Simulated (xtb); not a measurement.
CH$_{3}$O$_{2}$ (SMILES O=C[OH2+]), charge +1, singlet, at a GFN2-xTB geometry; GFN2-xTB with ALPB(water) run with xtb.

This input is right and runs as meant.

The xtb input:
```
$ xtb mol.xyz --gfn 2 --chrg 1 --uhf 0 --alpb water --json

# file mol.xyz
6

O      0.85180853     0.78882730     0.42093138
C      0.51609906    -0.17301969    -0.10322713
O     -0.99899517    -0.45113405    -0.17128614
H      0.99829671    -1.03383660    -0.56557384
H     -1.55883095     0.30102772     0.13733869
H     -1.35856691    -0.93061903    -0.94956388
```

It converges to -11.40078 Eh.

Edit:
```diff
-H     -1.55883095     0.30102772     0.13733869
+H    -1.55883095    0.30102772
```

What happens when this is run?

The z coordinate of atom 5 was lost. The program stops before any SCF cycle: `-1- Error: Could not parse coordinates from xyz file`.

Edit:
```diff
-$ xtb mol.xyz --gfn 2 --chrg 1 --uhf 0 --alpb water --json
+$ xtb mol.xyz --gfn 2 --chrg 2 --uhf 0 --alpb water --json
```

Predict the outcome of the edited job.

The charge was typed as 2. That leaves an odd number of electrons, and despite `--uhf 0` xtb computes the radical dication, with one singly occupied orbital. The run ends without an error, but with the wrong result: -10.85237 Eh against -11.40078 Eh for the correct input (344.1 kcal/mol). Signs: gap 4.89 eV in place of 5.21 eV; gradient norm 0.141 Eh/bohr in place of 0.056 Eh/bohr.

Edit:
```diff
-$ xtb mol.xyz --gfn 2 --chrg 1 --uhf 0 --alpb water --json
+$ xtb mol.xyz --gfn 2 --chrg 1 --uhf 0 --alpb water --iterations 3 --json
```

What happens when this is run?

--iterations 3 is too few SCF cycles. The run doesn't converge: `-1- scf: Self consistent charge iterator did not converge`.

Edit:
```diff
 # file mol.xyz
-6
+7
@@
 H     -1.55883095     0.30102772     0.13733869
+H    -1.55883095    0.30102772    0.13733869
```

Predict the outcome of the edited job.

The line of atom 5 was pasted twice. The program stops before any SCF cycle: `-1- Found *very* short distance of  0.000E+00 for H5-H6`.
